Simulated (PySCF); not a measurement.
Lowest triplet excitation (TDA) (eV) of eight silicon and germanium compounds: TDDFT-PBE beside TDDFT-PBE0, computed with PySCF for isolated molecules in the bases named; differences from unrounded values. The eight are the first of their class met in an unordered collection, after screening for sound electronic states; none was chosen by its value. Each molecule has one DFT geometry for both levels.

```
molecule                                          basis  TDDFT-PBE0  TDDFT-PBE  difference
--------------------------------------------  ---------  ----------  ---------  ----------
C3H9NSi2, SMILES N[C@H]([SiH2][SiH3])C#C      def2-SVPD        5.01          …           …
ClH3OS2Si, SMILES Cl[Si](S)(S)O               def2-SVPD        5.76       5.27       -0.50
C2H3Cl2FSi, SMILES C(=C\Cl)(/F)[SiH2]Cl       def2-SVPD        3.59       3.56       -0.03
Si(H)(Me)(NH2)2 (CH₈N₂Si), SMILES C[SiH](N)N  def2-SVPD        5.77          …           …
CH6O3Si2, SMILES O=C([SiH2]O)[SiH2]O          def2-SVPD        1.98          …           …
AsF3GeH2, SMILES [F][Ge]([F])([F])[AsH2]      def2-SVPD        5.08       4.84       -0.24
Si(H)2(OMe)2 (C₂H₈O₂Si), SMILES CO[SiH2]OC    def2-SVPD        6.97       6.21       -0.75
C2H5FSi2, SMILES C#C[Si@@H](F)[SiH3]          def2-SVPD        4.65       4.59       -0.06
```

Q: What belongs in the gaps? (An estimate is asked for; the answer gives what the named calculation found.)

A: 
- CH6O3Si2, SMILES O=C([SiH2]O)[SiH2]O, TDDFT-PBE: 1.95
- CH6O3Si2, SMILES O=C([SiH2]O)[SiH2]O, difference: -0.04
- Si(H)(Me)(NH2)2 (CH₈N₂Si), SMILES C[SiH](N)N, TDDFT-PBE: 5.08
- Si(H)(Me)(NH2)2 (CH₈N₂Si), SMILES C[SiH](N)N, difference: -0.69
- C3H9NSi2, SMILES N[C@H]([SiH2][SiH3])C#C, TDDFT-PBE: 4.40
- C3H9NSi2, SMILES N[C@H]([SiH2][SiH3])C#C, difference: -0.61

TDDFT-PBE lies below TDDFT-PBE0 in 8 and above it in 0 of the eight; the mean signed difference is -0.36 and the largest -0.75 eV.
